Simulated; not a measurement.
BGeH5OSi: structure from calculated spectroscopic constants

These gas-phase data were calculated for one isomer of BGeH5OSi at BLYP-D3(BJ)/def2-SVP (harmonic, unscaled wavenumbers; equilibrium rotational constants with average atomic masses):

```
rotational constants            : 6.532, 2.754, 2.034 GHz
all wavenumbers above 1500 cm⁻¹ : 2549, 2162, 2145, 2042, 2025
dipole moment                   : 1.03 D (PBE0/def2-TZVPD)
```

Candidates:

(1) `[BH]1O[SiH2][GeH2]1`, a singlet
(2) `O=[B][GeH2][SiH3]`, a singlet

Problem. Assign the data to one candidate and say why.

Solution. Candidate (1). The band at 2549 cm⁻¹ lies where the B–H stretch is expected; (2) has no mode between 2350 and 2900 cm⁻¹.

The same quantities for all candidates:

|  | rotational constants (GHz) | wavenumbers above 1500 cm⁻¹ | dipole (D) | E above the lowest, BLYP-D3(BJ)/def2-SVP (kcal/mol) |
| --- | --- | --- | --- | --- |
| (1) | 6.532, 2.754, 2.034 | 2549, 2162, 2145, 2042, 2025 | 1.03 | 6.0 |
| (2) | 5.602, 1.83, 1.428 | 2179, 2176, 2158, 2064, 2055, 1936 | 3.76 | 0.0 |

Harmonic stretches to hydrogen usually lie a few per cent above observed fundamentals. Each candidate is one conformer. Programs: an electronic-structure code.

Timing: 6 timed runs behind this (inputs of 9 atoms) took 8.4 to 59 s of wall time each (median 16 s), on 2 threads of Arm Neoverse V1. Launch command: `dft run input.yaml --threads 2 --pin off --max-ram 4350MiB --events-out events.jsonl --progress --plain --runs-dir runs`. The hosts were shared with other jobs. The program was a development build.
